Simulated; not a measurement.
Reactions of `C=C=C[CH2][GeH3]`.

Isolated molecules relaxed with PBE0-D4/def2-TZVP; ΔE leaves out vibrations. CBS: MP2 limit from def2 TZ/QZ plus the TZ coupled-cluster correction, frozen cores. This one scheme is used for every species, atoms too. DFT in def2-TZVPP. Open shells (•) are unrestricted, without spin–orbit coupling. Spin–orbit coupling would lower the free atoms: a little for C; clearly for Ge. Bonds to Ge are less sure, by a few kJ/mol each and by 10 to 20 or more in all where they break to atoms, as the def2 sets lack core-valence functions. Scalar relativity is left out up to krypton. One conformer a species, not always the lowest.

```
                                                                      reaction  CCSD(T)/CBS(def2) (eV)
                 `C=C=C[CH2][GeH3]` + `OC(O)=S` → `OC(=S)[O][GeH3]` + `C=C=CC`                   -0.48
                                        `C=C=C[CH2][GeH3]` → 4 C• + Ge• + 8 H•                       ?
`C=C=C[CH2][GeH3]` + `C1[SiH2][SiH2]1` → `[GeH3][CH]1[SiH2][SiH2]1` + `C=C=CC`                       ?
                           `C=C=C[CH2][GeH3]` + BH₃ → `B[CH2][GeH3]` + `C=C=C`                       ?
                                      `C=C=C[CH2][GeH3]` → `C=C=CC` + `[GeH2]`                    1.62
                                `C=C=C[CH2][GeH3]` → `C=[CH][GeH]1[CH2][CH2]1`                   -0.13
           `C=C=C[CH2][GeH3]` + `CN[SiH2]O` → `C[N]([GeH3])[SiH2]O` + `C=C=CC`                   -0.24
                  `C=C=C[CH2][GeH3]` + GeH₄ → `C=C=[CH][GeH3]` + `[CH3][GeH3]`                   -0.37
                     `C=C=C[CH2][GeH3]` → `C=C=[CH][GeH3]` + `[CH2]` (triplet)                    4.45
                             `C=C=C[CH2][GeH3]` + H₂ → `[CH3][GeH3]` + `C=C=C`                   -0.58
```

Problem. Fill in the missing values. (An estimate is asked.)

Solution. The calculation gave: `C=C=C[CH2][GeH3]` → 4 C• + Ge• + 8 H•: +51.12 eV; `C=C=C[CH2][GeH3]` + `C1[SiH2][SiH2]1` → `[GeH3][CH]1[SiH2][SiH2]1` + `C=C=CC`: -0.26 eV; `C=C=C[CH2][GeH3]` + BH₃ → `B[CH2][GeH3]` + `C=C=C`: -0.68 eV.

Largest T1 diagnostic: 0.016, for `OC(O)=S`.

Wall times of runs on species here (2 to 14 atoms): PBE0-D4/def2-TZVPP single point (18 runs), 0.05 to 6 s each on 2 to 4 threads, plus one NVIDIA H100 GPU for 3 of the runs; CCSD(T)/def2-TZVPP single point (18 runs), 0.1 s to 5.7 min each on 2 to 4 threads, plus one NVIDIA H100 GPU for 3 of the runs; PBE0-D4/def2-TZVP relaxation (18 runs), 0.15 to 80 s each on 2 to 4 threads, plus one NVIDIA H100 GPU for 3 of the runs; PBE0-D4/def2-TZVP vibrational analysis (12 runs), 0.15 s to 2.4 min each on 2 to 4 threads. They ran on various AMD EPYC, Arm Neoverse and Intel Xeon processors (where recorded). Some hosts and some GPUs were shared with other jobs. The program was a development build.
